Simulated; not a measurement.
`[OH][AlH][CH2][SeH]` + `C[BH][GeH3]` → `C[B]([GeH3])[SeH]` + `[CH3][AlH][OH]`  (formal exchange of groups at the Se–C bond)

Computed with an electronic-structure code on PBE0-D4/def2-TZVP structures; ΔE is electronic, products minus reactants. CBS: MP2 limit from def2 TZ/QZ plus the TZ coupled-cluster correction, frozen cores. DFT in def2-TZVPP. B3LYP here is the variant with VWN-RPA as its local correlation; programs differ in this. For Ge, Se outer-core shells are correlated without core-valence functions, which leaves a few kJ/mol of doubt a bond. Scalar relativity is left out up to krypton. Each species was taken in one conformer, which may not be the lowest. Close contacts that the SMILES don't draw, and that count in the energies: Se···Al 2.72 Å in `[OH][AlH][CH2][SeH]`.

`[OH][AlH][CH2][SeH]`:

Z-matrix (Å, degrees):
```
Al
C 1 1.940
Se 1 2.721 2 47.3
O 1 1.701 2 115.4 3 -101.1
H 1 1.583 2 122.1 3 82.2
H 2 1.091 1 115.3 3 104.1
H 2 1.086 1 126.3 3 -111.4
H 3 1.470 1 85.1 2 102.4
H 4 0.955 1 122.8 2 169.3
```

`C[BH][GeH3]`:

Z-matrix (Å, degrees):
```
C
B 1 1.548
H 1 1.106 2 102.9
H 1 1.093 2 114.7 3 113.8
H 1 1.091 2 116.2 3 -115.3
Ge 2 2.066 1 123.5 3 93.8
H 2 1.200 1 119.3 3 -83.2
H 6 1.542 2 112.1 1 -127.5
H 6 1.544 2 109.4 1 114.7
H 6 1.542 2 113.8 1 -5.0
```

`C[B]([GeH3])[SeH]`:

Z-matrix (Å, degrees):
```
C
B 1 1.560
H 1 1.097 2 109.8
H 1 1.097 2 109.7 3 -115.1
H 1 1.092 2 115.0 3 122.5
Ge 2 2.070 1 121.4 3 57.3
Se 2 1.912 1 123.8 3 -122.8
H 6 1.542 2 110.4 1 -58.8
H 6 1.540 2 113.3 1 -179.8
H 6 1.542 2 110.5 1 59.1
H 7 1.475 2 98.2 1 0.0
```

`[CH3][AlH][OH]`:

Cartesian coordinates in Å:
```
C 0.507 1.154 0.131
Al -0.564 -0.455 -0.043
O 0.258 -1.932 -0.233
H 0.317 1.843 -0.699
H 1.577 0.932 0.146
H 0.259 1.698 1.048
H -2.153 -0.475 -0.022
H -0.201 -2.765 -0.328
```

```csv
level,ΔE (kcal/mol),difference from CCSD(T)/CBS
PBE-D4,-32.6,0.0
PBE0-D4,-32.5,0.1
ωB97M-V,-31.7,0.9
B2PLYP,-32.6,0.0
r2SCAN,-32.4,0.2
PBE0,-32.3,0.3
B3LYP,-31.9,0.7
MP2/def2-TZVPP,-33.7,-1.1
HF/CBS(def2),-30.0,2.6
MP2/CBS(def2),-33.8,-1.2
CCSD(T)/CBS,-32.6,0
```

Largest T1 diagnostic among the species: 0.012.

In def2-TZVPP, CCSD(T) changes the Hartree–Fock value by −2.2 kcal/mol (the triples alone add −0.4 kcal/mol) and MP2 changes it by −3.4 kcal/mol.

CCSD(T)/CBS has its own doubt, a few kJ/mol and more with outer-core shells, so smaller differences from it don't rank the levels.

Wall times of runs on species here (8 to 11 atoms): PBE-D4/def2-TZVPP single point (4 runs), 2.2 to 3.5 s each; PBE0-D4/def2-TZVPP single point (4 runs), 2.5 to 4.4 s each; B97M-V/def2-TZVPP single point (3 runs), 8.5 to 14 s each; PBE0-D4/def2-TZVP relaxation (4 runs), 19 to 72 s each; PBE0-D4/def2-TZVP vibrational analysis (3 runs), 98 s to 2.3 min each; CCSD(T)/def2-TZVPP single point (4 runs), 38 s to 5.5 min each. They ran on 2 to 4 threads of Arm Neoverse V1 (where recorded). Some hosts were shared with other jobs. The program was a development build.
